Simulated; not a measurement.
Reaction (hydrogenolysis of a C–C bond): `BCC(F)S` + H₂ → `FCS` + `BC`

Isolated molecules relaxed with PBE0-D4/def2-TZVP; ΔE leaves out vibrations. CBS: MP2 limit from def2 TZ/QZ plus the TZ coupled-cluster correction, frozen cores. This one scheme is used for every species. DFT in def2-TZVPP. B3LYP here is the variant with VWN-RPA as its local correlation; programs differ in this. One conformer a species, not always the lowest. Close contacts that the SMILES don't draw, and that count in the energies: S···B 2.15 Å in `BCC(F)S`.

```
             level  ΔE (kJ/mol)  difference from CCSD(T)/CBS
            PBE-D4        -19.5                         20.0
         r2SCAN-D4        -30.3                          9.2
           PBE0-D4        -29.9                          9.6
          B3LYP-D4        -49.6                        -10.1
           ωB97X-V        -43.3                         -3.8
           ωB97M-V        -39.3                          0.2
            B2PLYP        -53.8                        -14.3
               PBE        -29.3                         10.2
              PBE0        -38.2                          1.3
             B3LYP        -65.4                        -25.9
    MP2/def2-TZVPP        -29.0                         10.5
   CCSD/def2-TZVPP        -52.4                        -12.9
CCSD(T)/def2-TZVPP        -39.1                          0.4
SCS-MP2/def2-QZVPP        -45.1                         -5.6
     MP2/CBS(def2)        -29.4                         10.1
    CCSD/CBS(def2)        -52.8                        -13.3
       CCSD(T)/CBS        -39.5                            0
```

Largest T1 diagnostic among the species: 0.012.

In def2-TZVPP, CCSD(T) changes the Hartree–Fock value by +71.4 kJ/mol (the triples alone add +13.3 kJ/mol) and MP2 changes it by +81.5 kJ/mol. From PBE to PBE0 (25 % exact exchange), in def2-TZVPP and without D4, ΔE moves by −8.9 kJ/mol. The D4 term adds +15.8 kJ/mol with B3LYP and +8.3 kJ/mol with PBE0; it sums over pairs of atoms, weighted by their polarisabilities, and B3LYP, whose exchange is more repulsive, gets the larger term.

CCSD(T)/CBS has its own doubt, a few kJ/mol and more with outer-core shells, so smaller differences from it don't rank the levels.

Wall-clock times of runs on species here (2 to 11 atoms): PBE0-D4/def2-TZVPP single point (4 runs), 0.05 to 2.9 s each on 2 to 4 threads; B3LYP-D4/def2-TZVPP single point (4 runs), 0.1 to 4.9 s each on 2 to 4 threads; B97M-V/def2-TZVPP single point (3 runs), 0.15 to 4.9 s each on 2 threads; wB97M-V/def2-TZVPP single point (4 runs), 0.15 to 12 s each on 2 to 4 threads; PBE0-D4/def2-TZVP relaxation (4 runs), 0.15 to 32 s each on 2 to 4 threads; PBE0-D4/def2-TZVP vibrational analysis (3 runs), 0.15 to 38 s each on 2 threads. The processor was Arm Neoverse V1 (where recorded). Some hosts were shared, and the program was a development build.
